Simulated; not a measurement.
Reactions of `C[Si](O)(F)[TeH]`.

Program: an electronic-structure code. Geometries: PBE0-D4/def2-TZVP. ΔE: electronic, gas phase. CCSD(T)/CBS is the MP2 limit (def2-TZVPP, def2-QZVPP) plus CCSD(T) − MP2 in def2-TZVPP, frozen cores. This one scheme is used for every species. Double bonds are as drawn, so ΔE can hold a change between cis and trans. Functionals use def2-TZVPP. Triplets are unrestricted, without spin–orbit coupling. def2 core potentials past Kr. For Te outer-core shells are correlated without core-valence functions, which leaves a few kJ/mol of doubt a bond. One conformer a species, not always the lowest.

```tsv
reaction	PBE0-D4 (kcal/mol)	ωB97X-V (kcal/mol)	HF/CBS(def2) (kcal/mol)
`C[Si](O)(F)[TeH]` + HCl → `C[Si](O)(F)Cl` + H₂Te	-11.9	-13.6	-16.9
`C[Si](O)(F)[TeH]` + `C/C=N/C` → `C/C=N\C[TeH]` + `C[SiH](O)F`	27.1	26.2	27.8
`C[Si](O)(F)[TeH]` + HCl → `O[Si](F)(Cl)[TeH]` + CH₄	-21.8	-21.8	-23.4
`C[Si](O)(F)[TeH]` + `CC[SiH3]` → `CC([SiH3])[TeH]` + `C[SiH](O)F`	24.3	23.1	23.6
`C[Si](O)(F)[TeH]` → `[CH2]` (triplet) + `O[SiH](F)[TeH]`	117.5	120.1	81.2
`C[Si](O)(F)[TeH]` + `B1N[SiH2]1` → `[TeH]B1N[SiH2]1` + `C[SiH](O)F`	2.3	2.4	1.3
`C[Si](O)(F)[TeH]` + CH₃OH → `CO[Si](C)(O)F` + H₂Te	-12.3	-15.4	-20.3
`C[Si](O)(F)[TeH]` + `FCS` → `FC(S)[TeH]` + `C[SiH](O)F`	28.4	27.0	28.5
`C[Si](O)(F)[TeH]` + H₂ → `C[SiH](O)F` + H₂Te	11.4	9.3	2.6
`C[Si](O)(F)[TeH]` + H₂ → `O[SiH](F)[TeH]` + CH₄	-2.4	-2.9	-8.2
```

Q: Give the CCSD(T)/CBS values in the same order. (An estimate is asked.)

A: The calculation gave: -12.0, 24.7, -21.8, 21.0, 117.9, 1.3, -14.1, 26.2, 10.9, -2.3 kcal/mol.

Largest T1 diagnostic: 0.014, for `B1N[SiH2]1`.

Wall times of runs on species here (2 to 13 atoms): PBE0-D4/def2-TZVPP single point (20 runs), 0.05 to 21 s each on 2 to 4 threads, plus one NVIDIA H100 GPU for one of the runs; PBE0-D4/def2-TZVP vibrational analysis (16 runs), 0.15 s to 3.1 min each on 2 to 4 threads. They ran on various AMD EPYC, Arm Neoverse and Intel Xeon processors (where recorded). Some hosts and some GPUs were shared, and the program was a development build.
